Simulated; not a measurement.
Harmonic frequencies (cm⁻¹) at PBE0-D4/def2-TZVP from the program: 54, 88, 115, 247, 339, 426, 481, 564, 658, 727, 830, 835, 927, 1009, 1030, 1050, 1108, 1292, 1315, 1447, 1671, 2180, 2186, 2564, 3128, 3142, 3223.

Each molecule was computed in one conformer, which needn't be the lowest.

Q: Which molecule is it?
A. `C=C[SiH2]BF`
B. `FC[CH2][GeH3]`
C. `N/C=C/CBr`
D. `PB1C[SiH]1[ZnH]`

A: A.

Wall-clock times of runs on species here: PBE0-D4/def2-TZVP vibrational analysis (4 runs), 2 to 4.2 min each. They ran on 4 threads of various AMD EPYC, Arm Neoverse and Intel Xeon processors. Shared hosts; development build.
